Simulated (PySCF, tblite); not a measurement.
C₃H₁₂N₂SSi₃.
SMILES: `CCS[Si@H](N)[SiH2][SiH2]C#N`

Jobs on this species (21 atoms, 102 electrons) with PySCF (density fitting) and tblite. Hardware of each: one thread, Intel Xeon at 2.50 GHz (x86_64), no GPU, on a shared host. Other jobs ran on the host; a repeat could differ by tens of per cent or more.

| level and settings | work | basis functions | SCF cycles | wall time |
| --- | --- | --- | --- | --- |
| PBE0/pcSseg-1 | shieldings, charges and field gradients | 241 | ? | ? |
| GFN2-xTB | L-BFGS relaxation | – | – | – |
| GFN2-xTB | Hessian by finite differences | – | – | – |

Problem. Fill in the missing figures.

Solution. 
- PBE0/pcSseg-1; shieldings, charges and field gradients: 2.3 min, 14 SCF cycles

***

C2H10BF3Si3.
SMILES: `FC[Si@H]([SiH3])[SiH2]CB(F)F`

Jobs on this species (19 atoms, 96 electrons) with PySCF (density fitting) and tblite. Hardware of each: Arm Neoverse V1, one thread, shared host. The host was shared with other jobs, so the times are rough.

```csv
level and settings,work,basis functions,SCF cycles,wall time
PBE0/pcSseg-1,"shieldings, charges and field gradients, density and orbital grids written",224,?,?
GFN2-xTB,Hessian by finite differences,–,–,–
GFN2-xTB,L-BFGS relaxation,–,–,–
```

Task: Fill in the missing figures.

Result: 
- PBE0/pcSseg-1; shieldings, charges and field gradients, density and orbital grids written: 93 s, 12 SCF cycles

***

Compound: C4H15OPSi3.
SMILES: `C/C=C(/C)[SiH2]P([SiH3])[SiH2]O`

Jobs on this species (24 atoms, 104 electrons) with PySCF (density fitting). Hardware of each: one thread of an Arm Neoverse V2 (shared host). Times come from a shared host and carry two figures at best.

```tsv
level and settings	work	basis functions	SCF cycles	wall time
PBE0/pcSseg-1	shieldings, charges and field gradients	256	?	?
PBE0-D3(BJ)/def2-SVP, grid level 1	geometry optimisation from a GFN2-xTB start	217	?	?
PBE0/def2-SVPD	10 singlets by full TDDFT, 4 Tamm–Dancoff triplets, polarisability, ΔSCF ions	319	14	10 min
PBE/pcSseg-1	shieldings	256	17	73 s
```

Q: Fill in the missing figures.

A: 
- PBE0/pcSseg-1; shieldings, charges and field gradients: 56 s, 14 SCF cycles
- PBE0-D3(BJ)/def2-SVP, grid level 1; geometry optimisation from a GFN2-xTB start: 7.9 min, 118 SCF cycles

Q: What do all jobs in the table cost together?

A: About 20 min; the longest takes about 50 % of that, and about 11 times as long as the shortest.

***

Species: C₈H₁₁NO.
SMILES: `C=CC(=O)NCCC#CC`

Jobs on this species (21 atoms, 74 electrons) with PySCF (density fitting) and tblite. Hardware of each: one thread, Intel Xeon at 2.50 GHz (x86_64), shared host. Other jobs ran on the host; a repeat could differ by tens of per cent or more.

```
level and settings                                     work  basis functions  SCF cycles  wall time
     PBE0/pcSseg-1  shieldings, charges and field gradients              225           ?          ?
          GFN2-xTB            Hessian by finite differences                –           –          –
          GFN2-xTB                        L-BFGS relaxation                –           –          –
```

Task: Fill in the missing figures.

Result: 
- PBE0/pcSseg-1; shieldings, charges and field gradients: 3.1 min, 16 SCF cycles
